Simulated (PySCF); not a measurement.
SMILES C#C/C=C\CC (GFN2-xTB optimised geometry):

```
14

C      0.502    -2.520    -3.045
C      0.902    -1.942    -2.071
C      1.406    -1.264    -0.941
C      0.644    -0.711     0.000
C     -0.850    -0.711     0.000
C     -1.399     0.716     0.000
H      0.147    -3.026    -3.893
H      2.487    -1.220    -0.879
H      1.114    -0.203     0.832
H     -1.217    -1.251    -0.874
H     -1.206    -1.227     0.897
H     -1.043     1.264     0.870
H     -2.487     0.704     0.021
H     -1.077     1.244    -0.895
```

Calculation: PBE/def2-TZVP in PySCF.

### Question
What are the frontier orbital energies and the dipole moment?

### Answer
HOMO-2 -8.04 eV, HOMO-1 -6.68 eV, HOMO -5.82 eV, LUMO -1.63 eV, LUMO+1 0.02 eV; dipole moment 0.85 D.

On the same geometry PBE0/def2-TZVP in PySCF 2.14.0 gives HOMO-2 -9.38 eV, HOMO-1 -7.92 eV, HOMO -6.85 eV, LUMO -0.70 eV, LUMO+1 1.01 eV; dipole moment 0.88 D.

Meta-Löwdin charges at PBE/def2-TZVP: C1 -0.22, C2 -0.02, C3 -0.15, C4 -0.08, C5 -0.20, C6 -0.35, H7 0.17, H8 0.14, H9 0.12, H10 0.12, H11 0.12, H12 0.11, H13 0.12, H14 0.12.
